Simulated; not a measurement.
Reactions of CH₆BNTe, SMILES `NCB[TeH]`.

Calculated with an electronic-structure code (gas phase, PBE0-D4/def2-TZVP geometries, no zero-point term in ΔE). CCSD(T)/CBS adds triple-zeta CCSD(T) − MP2 to the extrapolated MP2 energy (def2 sets, frozen cores). This one scheme is used for every species. def2 core potentials past Kr. For Te outer-core shells are correlated without core-valence functions, which leaves a few kJ/mol of doubt a bond. One conformer a species, not always the lowest.

```
                                 reaction  MP2/CBS(def2) (eV)  CCSD(T)/CBS(def2) (eV)
`NCB[TeH]` + `C=O` → `O=CB[TeH]` + CH₃NH₂                0.01                    0.00
        `NCB[TeH]` + HCl → `NCBCl` + H₂Te               -0.24                   -0.26
         `NCB[TeH]` + NH₃ → `NBCN` + H₂Te               -0.49                   -0.56
         `NCB[TeH]` + H–F → `NCBF` + H₂Te               -0.60                   -0.70
   `NCB[TeH]` + HCl → `ClB[TeH]` + CH₃NH₂               -0.90                   -0.85
                `NCB[TeH]` → `CB(N)[TeH]`               -2.21                   -2.13
        `NCB[TeH]` + H₂ → `CB[TeH]` + NH₃               -1.18                   -1.18
```

Largest T1 diagnostic: 0.017, for `O=CB[TeH]`.

Wall times of runs on species here (2 to 11 atoms): PBE0-D4/def2-TZVP relaxation (15 runs), 0.15 s to 5.3 min each on 2 to 4 threads; PBE0-D4/def2-TZVP vibrational analysis (13 runs), 0.15 s to 3 min each on 2 threads. They ran on various AMD EPYC, Arm Neoverse and Intel Xeon processors (where recorded). Some hosts were shared, so the times are rough. The program was a development build.
